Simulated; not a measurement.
Input:

Input:
```yaml
crystal:
  periodic: [false, false, false]
  atoms:
    - {symbol: W, position_ang: [-0.00000000, -0.00000000, -0.02294293]}
    - {symbol: H, position_ang: [0.00000000, 0.00000000, 1.69777656]}
basis:
  gaussian:
    orbitals: def2-TZVP
hamiltonian:
  xc: {name: PBE}
magnetization: {spin_polarized: true, initial_magnetization: 5}
relax: {f_tol: 0.003, max_steps: 100}
```

Q: Which total energy does the run end on?

A: -67.57648 Eh (PBE/def2-TZVP). The basis has 46 functions.

The spin state was set by rule; other spins were not relaxed.
